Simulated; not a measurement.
Consider the formal exchange of groups at a B–Si bond: `N[SiH2]B[CH2][AlH2]` + `OI` → `OB[CH2][AlH2]` + `N[SiH2]I`.

Gas-phase electronic energies from the program, PBE0-D4/def2-TZVP geometries. CCSD(T)/CBS adds triple-zeta CCSD(T) − MP2 to the extrapolated MP2 energy (def2 sets, frozen cores). Functionals use def2-TZVPP. def2 core potentials past Kr. For I outer-core shells are correlated without core-valence functions, which leaves a few kJ/mol of doubt a bond. Each species was taken in one conformer, which may not be the lowest. Close contacts that the SMILES don't draw, and that count in the energies: H···Al 1.86 Å in `N[SiH2]B[CH2][AlH2]`.

(1) Is it downhill or uphill in electronic energy at CCSD(T)/CBS, and by how much? (Estimate.)

(2) What do these levels give: PBE-D4, PBE0-D4, ωB97X-V, PBE, SCS-MP2/def2-TZVPP, CCSD/def2-TZVPP? (Estimate.)

Largest T1 diagnostic among the species: 0.013.

Results:

(1) The calculation gave: Downhill: ΔE = -3.79 eV.

(2) Computed: PBE-D4 -3.45, PBE0-D4 -3.69, ωB97X-V -3.80, PBE -3.50, SCS-MP2/def2-TZVPP -3.96, CCSD/def2-TZVPP -3.92 eV.

From PBE to PBE0 (25 % exact exchange), in def2-TZVPP and without D4, ΔE moves by −0.24 eV. In def2-TZVPP, CCSD(T) changes the Hartree–Fock value by +0.75 eV (the triples alone add +0.12 eV) and MP2 changes it by +0.54 eV. The D4 term adds +0.09 eV with B3LYP and +0.05 eV with PBE0; it sums over pairs of atoms, weighted by their polarisabilities, and B3LYP, whose exchange is more repulsive, gets the larger term.

B3LYP here is the variant with VWN-RPA as its local correlation; programs differ in this.

Wall times of runs on species here (3 to 14 atoms): PBE-D4/def2-TZVPP single point (4 runs), 0.5 to 3.8 s each; wB97X-V/def2-TZVPP single point (4 runs), 1.2 to 12 s each; PBE0-D4/def2-TZVP relaxation (4 runs), 2.6 to 91 s each; PBE0-D4/def2-TZVP vibrational analysis (3 runs), 5 s to 2.6 min each. They ran on 2 to 4 threads of Arm Neoverse V1. The hosts were shared, so the times are rough. The program was a development build.
